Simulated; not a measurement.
The numbers below are computed, except where a source is named.
Cm23+, 73 electrons, occupied as [Xe] 4f14 5d5. Level of theory: Dirac Kohn-Sham, HCTH/407, spin-unpolarised, spherical densities, finite nucleus; open shells fill j = l - 1/2 first; Fermi nuclear charge, rms radius 5.8153 fm (a radial shooting solver on a logarithmic mesh with Libxc functionals).

X-ray form factor f0, the Fourier transform of the density (f0(0) = 73):

sin(theta)/lambda (1/angstrom),f0 (electrons)
0.05,72.803
0.1,72.219
0.15,71.266
0.2,69.975
0.25,68.384
0.3,66.539
0.4,62.292
0.5,57.643
0.6,52.951
0.8,44.402
1,37.549
1.25,31.040
1.5,26.015
2,18.962

The calculation behind this took 0.21 s of wall time on one thread (processor not recorded).
